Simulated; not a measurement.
Coherent X-ray form factor from a spherical all-electron density. All-electron calculation, non-relativistic Kohn-Sham, PBE, spin-polarised, spherical densities, point nucleus. Program: a radial shooting solver on a logarithmic mesh with Libxc functionals.

| sin(theta)/lambda (1/angstrom) | f0 (electrons) |
|---|---|
| 0.05 | 96.154 |
| 0.1 | 93.746 |
| 0.15 | 90.118 |
| 0.2 | 85.721 |
| 0.25 | 80.996 |
| 0.3 | 76.290 |
| 0.4 | 67.696 |
| 0.5 | 60.513 |
| 0.6 | 54.537 |
| 0.8 | 45.207 |
| 1 | 38.472 |
| 1.25 | 32.315 |
| 1.5 | 27.327 |
| 2 | 19.427 |

The species is in the configuration that NIST lists as its ground one. Which atom or ion scatters so?

Answer. The mendelevium ion Md4+, [Rn] 5f11. Extrapolating in s^2 from the first two rows gives f0(0) = 97.0, near the electron count 97; among species with that count, the fall with angle is slower the higher Z, and the table is that of Z = 101; from so few rows the species is fixed only to a neighbour or two.

Run time: the calculation behind this took 0.28 s (wall time) on one thread (processor not recorded).
